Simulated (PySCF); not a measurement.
A homologous series of growing length: n-germane amino/cyano. All species are isolated molecules in the gas phase. One relaxed conformer stands for each flexible species; it need not be the lowest. Strings in code marks are SMILES. All members: neutral, multiplicity 1. Level: PBE0-D4/def2-TZVP // PBE0-D3(BJ)/def2-SVP (PySCF). Delta-SCF ions had no search for a lower state.  The ionisation energy is E(N − 1 electrons) − E(N electrons) at the parent's geometry.

| species | n (atoms other than H) | 1/n | vertical ionisation energy (Delta-SCF) (eV) |
|---|---|---|---|
| `N#[C][GeH2][GeH2][GeH2][GeH2][GeH2][NH2]` | 8 | 0.1250 | 8.88 |
| `N#[C][GeH2][GeH2][GeH2][GeH2][NH2]` | 7 | 0.1429 | withheld |
| `N#[C][GeH2][GeH2][GeH2][NH2]` | 6 | 0.1667 | 9.46 |
| `N#[C][GeH2][GeH2][NH2]` (C–Ge–Ge–N torsion 171°, Ge–Ge–N–H torsion -70°) | 5 | 0.2000 | 9.71 |
| `N#[C][GeH2][NH2]` (C–Ge–N–H torsion 64°) | 4 | 0.2500 | 10.33 |

Question: Fit vertical ionisation energy (Delta-SCF) = a + b·x to the 4 complete rows by least squares, with x = 1/n. Give a, b and the rms residual, and predict the withheld value.

Answer: Means of the 4 rows: x̄ = 0.18543, ȳ = 9.595 eV. Σ(x − x̄)² = 0.0083842 and Σ(x − x̄)(y − ȳ) = 0.09487, so b = 11.315 and a = ȳ − b·x̄ = 7.497 eV. The rms residual is 0.048 eV. At x = 0.1429 the line gives 9.11 eV. The run for `N#[C][GeH2][GeH2][GeH2][GeH2][NH2]` gave 9.14 eV, so the line is off by 0.03 eV, within twice the rms residual.

Codes: PySCF.
